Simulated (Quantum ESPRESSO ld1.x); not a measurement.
Species: the protactinium ion Pa18+. Configuration: [Xe] 4f14 5d5 (the NIST ground configuration). Calculated with ld1.x of Quantum ESPRESSO 7.5: scalar-relativistic Kohn-Sham, LDA (Slater exchange, VWN5 correlation), spin-polarised, spherical densities, point nucleus; open shells are filled with parallel spins first.

Radial electron density D(r) = 4 pi r^2 rho(r):

| r (bohr) | D(r) (e/bohr) | spin D(r) |
|---|---|---|
| 0.0008227 | 16.22 | -0.000227 |
| 0.00108 | 23.22 | -0.000322 |
| 0.001406 | 32.42 | -0.000445 |
| 0.001846 | 44.84 | -0.000605 |
| 0.002403 | 59.96 | -0.000792 |
| 0.003155 | 78.27 | -0.00100 |
| 0.004108 | 97.31 | -0.00121 |
| 0.005392 | 115.4 | -0.00137 |
| 0.007021 | 127.5 | -0.00143 |
| 0.009216 | 130.8 | -0.00130 |
| 0.0121 | 124.6 | -0.000558 |
| 0.01575 | 116.3 | 0.00260 |
| 0.02067 | 118.5 | 0.0157 |
| 0.02692 | 139.4 | 0.0595 |
| 0.03534 | 168.9 | 0.189 |
| 0.04601 | 176.8 | 0.474 |
| 0.06039 | 154.2 | 0.961 |
| 0.07864 | 140.6 | 1.39 |
| 0.1032 | 162.3 | 1.20 |
| 0.1344 | 165.1 | 0.288 |
| 0.1764 | 119.7 | 0.163 |
| 0.2297 | 105.3 | 1.98 |
| 0.3015 | 121.0 | 2.60 |
| 0.3926 | 89.52 | 0.296 |
| 0.5154 | 45.96 | 1.66 |
| 0.6711 | 32.12 | 7.45 |
| 0.8809 | 18.81 | 7.86 |
| 1.147 | 5.333 | 3.06 |
| 1.506 | 0.5414 | 0.395 |
| 1.96 | 0.01797 | 0.0154 |
| 2.573 | 0.0001124 | 0.000106 |

D(r) has 4 maxima, at r = 0.00878, 0.0428, 0.120, 0.297 bohr, and minima at 0.0176, 0.0762, 0.214 bohr, inside which lie 1.85, 10.87, 30.20 electrons.

The calculation behind this took 0.81 s of wall time on one thread (processor not recorded).
